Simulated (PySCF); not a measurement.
PySCF input file for In(F)3(AsH3) (AsF₃H₃In), SMILES [AsH3].[F][In]([F])[F] (of its parts, which are bonded in the computed structure), neutral, multiplicity 1, TDDFT-PBE0/def2-SVPD. Coordinates come from a B3LYP-D3(BJ)/def2-SVP optimisation. The structure was generated by enumeration; whether it is a known compound was not checked. The def2 effective core potentials stand for the cores of In; spin–orbit coupling is left out.

```python
import numpy as np
from pyscf import gto, scf, dft, tdscf

mol = gto.M(
    atom='''
    In   -0.00000000   -0.00000000    0.86766862
    F     1.68433974   -0.97245400    1.12431968
    F    -1.68433973   -0.97245399    1.12431970
    F     0.00000001    1.94490801    1.12431969
    As   -0.00000000   -0.00000000   -1.96345391
    H    -0.00000000   -1.32368046   -2.69280497
    H     1.14634090    0.66184022   -2.69280497
    H    -1.14634090    0.66184022   -2.69280497
    ''',
    basis='def2-SVPD',
    ecp={'In': 'def2-svp'},
    charge=0,
    spin=0,
    symmetry=True,
    max_memory=1600,
    verbose=4,
)
mf = dft.RKS(mol, xc='pbe0').density_fit(auxbasis='def2-universal-jkfit')
mf.grids.level = 3
mf.conv_tol = 1e-9
mf.max_cycle = 100
mf.kernel()
mf.grids = dft.Grids(mol).set(level=1).build(with_non0tab=True)  # coarser grid for the response kernel
td = tdscf.TDDFT(mf)
td.singlet = True
td.nstates = 10
td.conv_tol = 1e-4
td.positive_eig_threshold = 1e-6
td.kernel(x0=td.get_init_guess(mf, 15))
td.analyze()
tt = tdscf.TDA(mf)
tt.singlet = False
tt.nstates = 4
tt.conv_tol = 1e-4
tt.positive_eig_threshold = 1e-6
tt.kernel(x0=tt.get_init_guess(mf, 9))
tt.analyze(verbose=3)
```

Log of the run:

```
PySCF version 2.14.0

[INPUT] verbose = 4
[INPUT] num. atoms = 8
[INPUT] num. electrons = 84
[INPUT] charge = 0
[INPUT] spin (= nelec alpha-beta = 2S) = 0
[INPUT] symmetry True subgroup None
[INPUT] Mole.unit = angstrom
[INPUT] Symbol           X                Y                Z      unit          X                Y                Z       unit  Magmom
[INPUT]  1 In     0.000000000000   0.000000000000   0.867668620000 AA    0.000000000000   0.000000000000   1.639656058679 Bohr   0.0
[INPUT]  2 F      1.684339740000  -0.972454000000   1.124319680000 AA    3.182940809321  -1.837671728738   2.124656271659 Bohr   0.0
[INPUT]  3 F     -1.684339730000  -0.972453990000   1.124319700000 AA   -3.182940790424  -1.837671709841   2.124656309453 Bohr   0.0
[INPUT]  4 F      0.000000010000   1.944908010000   1.124319690000 AA    0.000000018897   3.675343476373   2.124656290556 Bohr   0.0
[INPUT]  5 As     0.000000000000   0.000000000000  -1.963453910000 AA    0.000000000000   0.000000000000  -3.710390148106 Bohr   0.0
[INPUT]  6 H      0.000000000000  -1.323680460000  -2.692804970000 AA    0.000000000000  -2.501393545838  -5.088663900168 Bohr   0.0
[INPUT]  7 H      1.146340900000   0.661840220000  -2.692804970000 AA    2.166270346387   1.250696754022  -5.088663900168 Bohr   0.0
[INPUT]  8 H     -1.146340900000   0.661840220000  -2.692804970000 AA   -2.166270346387   1.250696754022  -5.088663900168 Bohr   0.0

nuclear repulsion = 503.654152943694
point group symmetry = C3v, use subgroup Cs
symmetry origin: [3.03705983e-09 2.69960878e-09 1.18107893e-09]
symmetry axis x: [ 6.23187831e-10  1.00000000e+00 -1.54079635e-09]
symmetry axis y: [-6.06156911e-10  1.54079635e-09  1.00000000e+00]
symmetry axis z: [ 1.00000000e+00 -6.23187830e-10  6.06156912e-10]
num. orbitals of irrep A' = 101
num. orbitals of irrep A" = 62
number of shells = 65
number of NR pGTOs = 276
number of NR cGTOs = 163
basis = def2-SVPD
ecp = {'In': 'def2-svp'}


[settings echo left out]
init E= -2703.96599369026
HOMO (A') = -0.621249493398959  LUMO (A') = -0.609249729822656  gap/eV = 0.32653
cycle= 1 E= -2725.07110534314  delta_E= -21.1  |g|= 2.12  |ddm|= 13.1
HOMO (A') = -0.0733034074182496  LUMO (A') = -0.068279158069539  gap/eV = 0.13672
cycle= 2 E= -2693.54059763254  delta_E= 31.5  |g|= 8.96  |ddm|= 26.8
HOMO (A') = -0.306394053797511  LUMO (A') = -0.109312362073133  gap/eV = 5.36287
cycle= 3 E= -2726.27403041556  delta_E= -32.7  |g|= 0.685  |ddm|= 26.1
HOMO (A') = -0.309588454240767  LUMO (A') = -0.0833411431118901  gap/eV = 6.15650
cycle= 4 E= -2726.27190885109  delta_E= 0.00212  |g|= 0.773  |ddm|= 1.37
HOMO (A') = -0.353686525294637  LUMO (A') = -0.0806455812753701  gap/eV = 7.42982
cycle= 5 E= -2726.37056299504  delta_E= -0.0987  |g|= 0.0755  |ddm|= 0.581
HOMO (A') = -0.35676182586998  LUMO (A') = -0.0872601658381773  gap/eV = 7.33351
cycle= 6 E= -2726.37297071696  delta_E= -0.00241  |g|= 0.0231  |ddm|= 0.166
HOMO (A') = -0.356423042523935  LUMO (A') = -0.087516081411508  gap/eV = 7.31733
cycle= 7 E= -2726.37309859169  delta_E= -0.000128  |g|= 0.00525  |ddm|= 0.0326
HOMO (A') = -0.357187125427447  LUMO (A') = -0.0876837830369712  gap/eV = 7.33356
cycle= 8 E= -2726.37310610041  delta_E= -7.51e-06  |g|= 0.00111  |ddm|= 0.00784
HOMO (A') = -0.35706089348216  LUMO (A') = -0.0875439854330629  gap/eV = 7.33393
cycle= 9 E= -2726.37310633017  delta_E= -2.3e-07  |g|= 0.000258  |ddm|= 0.00144
HOMO (A') = -0.35708609837144  LUMO (A') = -0.087541427525984  gap/eV = 7.33468
cycle= 10 E= -2726.37310634279  delta_E= -1.26e-08  |g|= 0.000155  |ddm|= 0.00058
HOMO (A') = -0.357077063869941  LUMO (A') = -0.0875337530241221  gap/eV = 7.33465
cycle= 11 E= -2726.37310634653  delta_E= -3.74e-09  |g|= 4.35e-05  |ddm|= 0.00018
HOMO (A') = -0.357074959464319  LUMO (A') = -0.0875328686324222  gap/eV = 7.33461
cycle= 12 E= -2726.37310634687  delta_E= -3.45e-10  |g|= 1.21e-05  |ddm|= 5.18e-05
HOMO (A') = -0.357076360639206  LUMO (A') = -0.0875340902150052  gap/eV = 7.33462
Extra cycle  E= -2726.37310634682  delta_E= 5.64e-11  |g|= 1.92e-05  |ddm|= 2.41e-05
converged SCF energy = -2726.37310634682
tot grids = 38736
Overwritten attributes  positive_eig_threshold  of <class 'pyscf.tdscf.rks.TDDFT'>


******** <class 'pyscf.tdscf.rks.TDDFT'> for <class 'pyscf.df.df_jk.DFSymAdaptedRKS'> ********
nstates = 10 singlet
deg_eia_thresh = 1.000e-03
wfnsym = None
conv_tol = 0.0001
eigh lindep = 1e-12
eigh level_shift = 0
eigh max_cycle = 100


Excitation energies (eV)
[6.26876466 6.39428139 6.4325687  6.43261728 6.45771456 6.45779344
 7.3898022  7.51450431 7.51455405 7.84005481]

** Singlet excitation energies and oscillator strengths **
Excited State   1:   A'      6.26876 eV    197.78 nm  f=0.3028
      36 -> 43       -0.18581
      42 -> 43        0.67375
Excited State   2:   A"      6.39428 eV    193.90 nm  f=0.0000
      39 -> 43        0.69673
Excited State   3:   A'      6.43257 eV    192.74 nm  f=0.0098
      38 -> 43        0.63565
      41 -> 43        0.27723
Excited State   4:   A"      6.43262 eV    192.74 nm  f=0.0099
      37 -> 43        0.63465
      40 -> 43       -0.27939
Excited State   5:   A"      6.45771 eV    191.99 nm  f=0.0325
      34 -> 43        0.15782
      37 -> 43        0.28538
      40 -> 43        0.61245
Excited State   6:   A'      6.45779 eV    191.99 nm  f=0.0326
      35 -> 43        0.15806
      38 -> 43        0.28316
      41 -> 43       -0.61342
Excited State   7:   A'      7.38980 eV    167.78 nm  f=0.0511
      36 -> 43       -0.65613
      42 -> 43       -0.18583
Excited State   8:   A"      7.51450 eV    164.99 nm  f=0.0310
      34 -> 43       -0.14742
      42 -> 45        0.67695
Excited State   9:   A'      7.51455 eV    164.99 nm  f=0.0310
      35 -> 43       -0.14742
      42 -> 44       -0.67695
Excited State  10:  ???      7.84005 eV    158.14 nm  f=0.0981
      35 -> 43        0.61399
      38 -> 46       -0.14193
      39 -> 45        0.13584
      41 -> 43        0.15435
      42 -> 44       -0.12502

** Transition electric dipole moments (AU) **
state          X           Y           Z        Dip. S.      Osc.
  1         0.0000      0.0001      1.4042      1.9718      0.3028
  2        -0.0000     -0.0000      0.0000      0.0000      0.0000
  3         0.0000     -0.2498      0.0008      0.0624      0.0098
  4         0.2513     -0.0000      0.0000      0.0631      0.0099
  5        -0.4533      0.0000      0.0000      0.2055      0.0325
  6         0.0000      0.4540     -0.0001      0.2062      0.0326
  7        -0.0000      0.0003     -0.5311      0.2820      0.0511
  8         0.4104     -0.0000      0.0000      0.1684      0.0310
  9        -0.0000     -0.4103     -0.0001      0.1684      0.0310
 10         0.0000     -0.7148     -0.0004      0.5109      0.0981

WARN: ECP detected. Skipping calculation of transition velocity and magnetic dipole moments, which have not yet been implemented.

Overwritten attributes  positive_eig_threshold  of <class 'pyscf.tdscf.rks.TDA'>


******** <class 'pyscf.tdscf.rks.TDA'> for <class 'pyscf.df.df_jk.DFSymAdaptedRKS'> ********
nstates = 4 triplet
deg_eia_thresh = 1.000e-03
wfnsym = None
conv_tol = 0.0001
eigh lindep = 1e-12
eigh level_shift = 0
eigh max_cycle = 100


Excitation energies (eV)
[5.54573327 5.87317473 5.87329951 6.04917048]

** Triplet excitation energies and oscillator strengths **
Excited State   1:   A'      5.54573 eV    223.57 nm  f=0.0000
Excited State   2:   A"      5.87317 eV    211.10 nm  f=0.0000
Excited State   3:   A'      5.87330 eV    211.10 nm  f=0.0000
Excited State   4:   A"      6.04917 eV    204.96 nm  f=0.0000
```

The calculation finished and met its thresholds.
